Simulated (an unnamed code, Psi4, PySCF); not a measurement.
Molecule: hydrogen fluoride with 1 H2O, H3OF, net charge 0, singlet state. SMILES: F.O
Geometry from a B3LYP-D3(BJ)/def2-TZVP (unnamed code) optimisation:
```xyz
5

F      0.4907     0.3324    -1.2712
H      0.0969     0.1289    -0.4371
O     -0.5016    -0.2696     1.0929
H     -0.3958    -1.1993     1.3235
H     -0.1045     0.2356     1.8112
```

Quantity: vertical triplet-singlet gap, E(triplet) - E(singlet), in eV. Terms: non-relativistic; spin-orbit terms left out; open shells spin-unrestricted; 6-311+G** with 5d; frozen cores in correlated levels; each state is the SCF solution reached for its charge and spin; dispersion terms only where a functional's name holds one; 6-31G* and kin with 6d, 5d where marked. Basis-set limits of correlation are two-point, X^-3; Hartree-Fock from the larger set. The bracket is a focal-point correction in the basis named. Ab initio and DFT rows: single points at B3LYP-D3(BJ) geometries (unnamed code). Levels can end on unlike triplets.

Coupled cluster (unnamed code) is a level with limits of its own, used here on species with T1 under 0.025 (0.045 for open shells) and stable references: RI-MP2/CBS(aug-cc-pVTZ,aug-cc-pVQZ)+[CCSD(T)-MP2]/aug-cc-pVTZ.

Value to compare with, RI-MP2/CBS(aug-cc-pVTZ,aug-cc-pVQZ)+[CCSD(T)-MP2]/aug-cc-pVTZ (unnamed code): 8.04 eV.

| level | program | vertical triplet-singlet gap, E(triplet) - E(singlet) (eV) | difference |
|---|---|---|---|
| HF/6-31G* | unnamed code | 7.71 | -0.33 |
| HF/6-311+G** | unnamed code | 7.23 | -0.81 |
| PBE/6-31G* | unnamed code | 7.87 | -0.17 |
| PBE/6-311+G** | unnamed code | 7.80 | -0.24 |
| B3LYP/STO-3G | unnamed code | 10.45 | 2.41 |
| B3LYP/3-21G | unnamed code | 8.12 | 0.08 |
| B3LYP/6-31G* | unnamed code | 8.17 | 0.13 |
| B3LYP/6-311+G** | unnamed code | 8.00 | -0.04 |
| M06-2X/6-31G* (5d) | PySCF | 8.59 | 0.55 |
| wB97X-D/6-31G* | Psi4 | 8.62 | 0.58 |
| MP2/6-31G* | unnamed code | 8.74 | 0.70 |
| MP2/6-311+G** | unnamed code | 8.39 | 0.35 |
| B3LYP/def2-TZVPD | unnamed code | 7.73 | -0.31 |
| PBE0/def2-TZVPD | unnamed code | 7.73 | -0.31 |
| wB97M-V/def2-TZVPD | unnamed code | 7.95 | -0.09 |

Among the 12 habitual levels, B3LYP/STO-3G lies farthest from RI-MP2/CBS(aug-cc-pVTZ,aug-cc-pVQZ)+[CCSD(T)-MP2]/aug-cc-pVTZ (unnamed code) (2.41 eV); 7 of 12 lie above it, and their mean absolute difference is 0.53 eV, the median 0.34. One case shows no general order.

The levels are drawn from those run, B3LYP/6-31G* more often than the rest, none by its result; left out are runs that failed, that the program found above a lower state of the same kind, or whose <S^2> lies over 0.5 above the pure value.
